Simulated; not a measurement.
Born–Oppenheimer molecular dynamics of CH₅Cl₂Ga (9 atoms, charge 0, multiplicity 1). It starts at the highest image of a converged band. Of that band: Neighbouring images differ by up to 1.2 eV, so the band resolves the path poorly. A vibrational analysis at the climbing image gives one clearly imaginary mode, 1518i cm⁻¹: a first-order saddle point.

Theory: RHF/def2-SVP.

```
ensemble                      : NVE (velocity Verlet)
time step                     : 0.5 fs
steps asked                   : 200
starting velocities drawn for : 100 K
seed                          : 10777
```

First frame:

```xyz
9
Properties=species:S:1:pos:R:3
Ga -0.034 0.436 -0.171
Cl -0.009 -0.112 2.291
C 1.714 0.051 -0.970
H 1.921 -1.017 -0.895
H 1.720 0.330 -2.025
H 2.506 0.596 -0.456
Cl -1.954 -0.154 -0.955
H -0.236 1.891 0.711
H -0.178 1.236 1.579
```

**Question.** What does the run give?

**Answer.** All steps were run.

| Quantity | Value |
| --- | --- |
| steps done | 200 |
| time covered | 100 fs |
| mean temperature over the second half | 1679 K |
| spread of the potential energy over the second half | 23.4 meV per atom |
| mean potential energy of the second half above the start | -158.8 meV per atom |

The conserved energy stayed within 0.34 meV per atom of its start (net change -0.24 meV per atom), so the integration is sound. The kinetic energy rose, since the run started high on the potential surface and went downhill. It ends in pieces (CH3Cl2Ga + H2), so much of that is their flight and rotation, not heat. A run of 0.1 ps of so small a system gives no equilibrium averages. The orbitals stay closed-shell, which can raise the energy where a bond breaks towards radicals; this wasn't checked here.

**Question.** What happens to the structure?

**Answer.** Between its relaxed ends the band would form Ga1–H8, Cl2–H9 and break Ga1–Cl2, H8–H9. These pairs go: Ga1–H8 1.71 → 8.96 Å, Cl2–H9 1.53 → 10.51 Å, Ga1–Cl2 2.52 → 2.45 Å, H8–H9 1.09 → 0.76 Å. In the last frame they stand as before the step (other bonds may differ from the relaxed reactants and products). It ends as CH3Cl2Ga + H2. Pairs count as bonded within 1.25 times the sum of covalent radii (0.12 Å more for H–H). The details hang on the random start.

**Question.** How do temperature and energy run in time?

**Answer.** 
```csv
time (fs),T (K),potential energy less start (eV),conserved less start (meV/atom)
0,100,0.000,0.00
8,70,0.027,0.03
16,410,-0.281,-0.09
24,1295,-1.083,-0.26
32,1639,-1.392,0.05
40,1895,-1.623,0.22
48,1901,-1.631,-0.13
56,1582,-1.344,-0.31
64,1738,-1.483,-0.14
72,1994,-1.713,0.06
80,1830,-1.564,0.14
88,1556,-1.317,0.03
96,1362,-1.144,-0.21
```

The run took 3.3 min on 2 threads of Intel(R) Xeon(R) 6975P-C (Granite Rapids) (shared host), peak memory 0.26 GiB.
